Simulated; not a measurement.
Reactions of `CCCCCSC`.

Program: an electronic-structure code. Geometries: PBE0-D4/def2-TZVP. ΔE: electronic, gas phase. CBS: MP2 limit from def2 TZ/QZ plus the TZ coupled-cluster correction, frozen cores. This one scheme is used for every species. Triplets are unrestricted, without spin–orbit coupling. Elements past krypton have def2 core potentials. For In outer-core shells are correlated without core-valence functions, which leaves a few kJ/mol of doubt a bond. Each species was taken in one conformer, which may not be the lowest.

(1) Order these by ΔE at CCSD(T)/CBS, lowest first. (Estimate.)
A. `CCCCCSC` + H₂ → `CCSC` + `CCC`
B. `CCCCCSC` + HCl → `CCCCCCl` + CH₃SH
C. `CCCCCSC` + `[CH3][In]([OH])[OH]` → `C[O][In]([CH3])[OH]` + `CCCCCS`
D. `CCCCCSC` + H₂ → `CCCCSC` + CH₄
E. `CCCCCSC` → `CCCCSC` + `[CH2]` (triplet)
F. `CCCCCSC` + NH₃ → `CSCN` + `CCCC`
G. `CCCCCSC` + `FCSS` → `CSSCF` + `CCCCSC`

Largest T1 diagnostic: 0.016, for `[CH3][In]([OH])[OH]`.

## Answers

(1) D (-0.72 eV), A (-0.61 eV), G (-0.07 eV), B (+0.15 eV), F (+0.31 eV), C (+0.61 eV), E (+4.50 eV).

Wall-clock times of runs on species here: PBE0-D4/def2-TZVP vibrational analysis (13 runs), 0.15 s to 4.9 min each. They ran on 2 to 4 threads of various AMD EPYC, Arm Neoverse and Intel Xeon processors (where recorded). Some shared hosts; development build.
